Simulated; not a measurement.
Reactions of B2FH3O, SMILES `BOBF`.

Computed with an electronic-structure code on PBE0-D4/def2-TZVP structures; ΔE is electronic, products minus reactants. CCSD(T)/CBS is the MP2 limit (def2-TZVPP, def2-QZVPP) plus CCSD(T) − MP2 in def2-TZVPP, frozen cores. This one scheme is used for every species. Functionals use def2-TZVPP. B3LYP here is the variant with VWN-RPA as its local correlation; programs differ in this. Elements past krypton have def2 core potentials. For Br, Sn outer-core shells are correlated without core-valence functions, which leaves a few kJ/mol of doubt a bond. Scalar relativity is left out up to krypton. One conformer a species, not always the lowest. Close contacts that the SMILES don't draw, and that count in the energies: Cl···B 2.18 Å in `B[SiH](N)Cl`.

```csv
reaction,B2PLYP (kJ/mol),B3LYP-D4 (kJ/mol),r2SCAN-D4 (kJ/mol),PBE0-D4 (kJ/mol),CCSD(T)/CBS(def2) (kJ/mol)
`BOBF` + `C[SiH](N)Cl` → `BN[SiH](C)Cl` + `OBF`,-19,-21,-23,-25,-21
`BOBF` + HBr → `BBr` + `OBF`,28,30,24,22,25
`BOBF` + `N[SiH](Cl)BO` → `OBOBF` + `B[SiH](N)Cl`,9,8,-7,-3,10
`BOBF` + `CC[CH2][SnH3]` → `B[CH2][SnH3]` + `CCOBF`,110,108,102,103,112
`BOBF` + `[CH3][AlH][O][SiH2]C` → `[BH2][AlH][O][SiH2]C` + `COBF`,248,244,249,240,247
```

Largest T1 diagnostic: 0.014, for `OBOBF`.

Wall times of runs on species here: PBE0-D4/def2-TZVP vibrational analysis (10 runs), 3.5 s to 2.5 min each. They ran on 2 to 4 threads of various AMD EPYC and Arm Neoverse processors (where recorded), plus one NVIDIA H100 GPU for one of the runs. Some shared hosts and GPUs; development build.
